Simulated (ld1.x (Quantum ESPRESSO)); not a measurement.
Pseudopotential generation for plutonium (Pu): TM semilocal, LDA (PZ), scalar-relativistic.

```
Element                 : plutonium
Generator               : ld1.x (Quantum ESPRESSO) 7.5
Type                    : norm-conserving Troullier–Martins (semilocal form)
Functional              : LDA (PZ)
Relativity              : scalar-relativistic
Frozen core             : [Xe] 4f14 5d10
Valence charge          : 16
Reference configuration : 5f6 6s2 6p6 6d0 7s2 7p0
Partial waves           : 6s (bound): rc 1.85 bohr; 6d (bound, empty): rc 4.20 bohr; 5f (bound): rc 1.10 bohr; 6p (bound): rc 2.30 bohr
Local potential         : the p channel
Core correction         : a·sin(br)/r model core inside 1.05 bohr
```

Occupied shells without a wave of their own: 7s. They enter only through the test configuration that unscreens the potential, and ld1.x also counts them in the model core charge.

All-electron outer shells of the reference configuration (LDA (PZ), scalar-relativistic, ld1.x):

| shell | level (eV) | outermost node (bohr) | outermost maximum (bohr) |
| --- | --- | --- | --- |
| 5p | -222.98 | 0.39 | 0.67 |
| 5d | -106.01 | 0.41 | 0.76 |
| 6s | -49.25 | 0.75 | 1.29 |
| 6p | -22.54 | 0.85 | 1.56 |
| 7s | -4.04 | 1.69 | 3.43 |
| 5f | -2.13 | 0.42 | 0.99 |
| 6d | -1.49 | 1.03 | 2.48 |
| 7p | -1.03 | 2.18 | 5.11 |

Calculated quality:

| Item | Value |
| --- | --- |
| Cutoffs needed | 160 Ry and 180 Ry (the cutoffs (Ry, on a coarse ladder) from which the occupation-weighted sum of valence levels, in a spherical-Bessel basis at the reference potential, stays within 10 and 1 mRy of its value at 400 Ry) |
| Ghost test | no extra level below or beside the all-electron valence levels (s, d, f, p tested); the semilocal form is local in each channel, so this says nothing of the separable form that plane-wave codes build from it (spherical-Bessel basis up to 400 Ry, 20 bohr box) |
| Largest excitation error | -2120 meV (all-electron minus pseudo) for 5f5 6s2 6p6 6d0 7s0 7p0, out of 7 test configurations |

ld1.x takes every shell without a wave as core, so the model core holds the 7s electrons as well and exchange and correlation see them twice. This cancels in the reference configuration, but the file is broken for other ones, and its errors say nothing about a proper core correction.

Generation and tests took about 4.2 s on one core of a shared server CPU.
